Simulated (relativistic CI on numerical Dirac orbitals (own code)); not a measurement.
**Inner-shell lines of Tl60+**

Calculated at this level of theory: Dirac-Coulomb-Breit CI, separate exchange-only KLI orbitals for each configuration, model QED (radiative potential, 1s self-energy scaled to tabulated hydrogen-like ionisation energies), valence Slater integrals scaled by 0.85 (own radial code, finite nucleus).

Configuration list (outside the closed core 1s2 2s2 3s2 3p6): 2p⁶3d³, 2p⁵3d⁴, 2p⁵3d³4s. Levels of other configurations are missing.

The table holds the strongest lines. The upper levels have an inner-shell vacancy. Auger decay, open to those above the ionisation limit, is not computed, and radiative decays to configurations outside the model are missing too. Absolute energies can be off by a few tenths of a per cent, and at this charge the scaling can make term splittings too narrow, so close lines can change order. LS names give the leading component, which can be well under half, for lower levels too. Brackets number the levels in order of energy.

```tsv
λ (Å)	Upper	Lower	A (s⁻¹)	gA (s⁻¹)
1.1643	2p⁵3d⁴ ⁴F°9/2 [131]	2p⁶3d³ ²G9/2 [17]	2.19e+15	2.19e+16
1.16422	2p⁵3d⁴ ²F°5/2 [125]	2p⁶3d³ ²D3/2 [16]	2.09e+15	1.26e+16
1.16413	2p⁵3d⁴ ²G°9/2 [116]	2p⁶3d³ ²F7/2 [14]	1.11e+15	1.11e+16
1.16389	2p⁵3d⁴ ²F°5/2 [34]	2p⁶3d³ ²D3/2 [1]	3.23e+15	1.94e+16
1.16383	2p⁵3d⁴ ²F°7/2 [118]	2p⁶3d³ ²F7/2 [14]	1.38e+15	1.10e+16
1.16382	2p⁵3d⁴ ²D°5/2 [134]	2p⁶3d³ ²D5/2 [19]	2.21e+15	1.32e+16
1.16367	2p⁵3d⁴ ²H°11/2 [111]	2p⁶3d³ ²H11/2 [11]	2.92e+15	3.50e+16
1.16345	2p⁵3d⁴ ²G°7/2 [71]	2p⁶3d³ ²H9/2 [4]	1.67e+15	1.34e+16
1.1634	2p⁵3d⁴ ²D°3/2 [35]	2p⁶3d³ ²D3/2 [1]	3.52e+15	1.41e+16
1.16339	2p⁵3d⁴ ²G°7/2 [73]	2p⁶3d³ ²G7/2 [5]	2.99e+15	2.39e+16
1.16334	2p⁵3d⁴ ²H°9/2 [108]	2p⁶3d³ ⁴F9/2 [9]	2.84e+15	2.84e+16
1.16328	2p⁵3d⁴ ²D°5/2 [82]	2p⁶3d³ ²D5/2 [7]	3.58e+15	2.15e+16
1.16325	2p⁵3d⁴ ²F°5/2 [76]	2p⁶3d³ ²G7/2 [5]	2.45e+15	1.47e+16
1.16313	2p⁵3d⁴ ²H°9/2 [75]	2p⁶3d³ ²H9/2 [4]	3.36e+15	3.36e+16
1.16303	2p⁵3d⁴ ⁴D°5/2 [106]	2p⁶3d³ ⁴F7/2 [8]	2.33e+15	1.40e+16
1.1629	2p⁵3d⁴ ⁴P°5/2 [117]	2p⁶3d³ ⁴P5/2 [13]	2.36e+15	1.42e+16
1.16284	2p⁵3d⁴ ²P°3/2 [136]	2p⁶3d³ ²D5/2 [19]	2.77e+15	1.11e+16
1.16266	2p⁵3d⁴ ⁴G°5/2 [70]	2p⁶3d³ ⁴F5/2 [2]	2.17e+15	1.30e+16
1.16257	2p⁵3d⁴ ²G°7/2 [112]	2p⁶3d³ ⁴F9/2 [9]	1.76e+15	1.41e+16
1.16255	2p⁵3d⁴ ²P°3/2 [84]	2p⁶3d³ ²D5/2 [7]	2.81e+15	1.12e+16
1.16239	2p⁵3d⁴ ²D°5/2 [124]	2p⁶3d³ ²F7/2 [14]	2.68e+15	1.61e+16
1.16214	2p⁵3d⁴ ²G°9/2 [122]	2p⁶3d³ ²H11/2 [11]	3.43e+15	3.43e+16
1.16184	2p⁵3d⁴ ²F°7/2 [133]	2p⁶3d³ ²G9/2 [17]	3.62e+15	2.90e+16
0.985247	2p⁵3d⁴ ²H°9/2 [140]	2p⁶3d³ ²H9/2 [4]	1.36e+15	1.36e+16
0.984236	2p⁵3d⁴ ²H°11/2 [160]	2p⁶3d³ ²H11/2 [11]	2.39e+15	2.86e+16
0.984021	2p⁵3d⁴ ⁴F°9/2 [181]	2p⁶3d³ ²G9/2 [17]	1.77e+15	1.77e+16
0.983958	2p⁵3d⁴ ²F°7/2 [163]	2p⁶3d³ ⁴P5/2 [13]	1.34e+15	1.07e+16
0.983856	2p⁵3d⁴ ²G°7/2 [158]	2p⁶3d³ ⁴F9/2 [9]	1.93e+15	1.54e+16
0.983776	2p⁵3d⁴ ²H°11/2 [182]	2p⁶3d³ ²G9/2 [17]	2.13e+15	2.56e+16
0.983687	2p⁵3d⁴ ²F°7/2 [144]	2p⁶3d³ ²H9/2 [4]	2.42e+15	1.94e+16
0.983638	2p⁵3d⁴ ²F°7/2 [183]	2p⁶3d³ ²G9/2 [17]	1.55e+15	1.24e+16
0.983621	2p⁵3d⁴ ²F°7/2 [192]	2p⁶3d³ ²D5/2 [19]	1.99e+15	1.59e+16
0.983569	2p⁵3d⁴ ²D°5/2 [193]	2p⁶3d³ ²D5/2 [19]	1.89e+15	1.13e+16
0.983564	2p⁵3d⁴ ²H°11/2 [160]	2p⁶3d³ ⁴F9/2 [9]	9.02e+14	1.08e+16
0.983026	2p⁵3d⁴ ²G°9/2 [166]	2p⁶3d³ ²H11/2 [11]	1.46e+15	1.46e+16
```

Run time: the calculation behind this took 0.53 s (wall time) on one thread (processor not recorded).
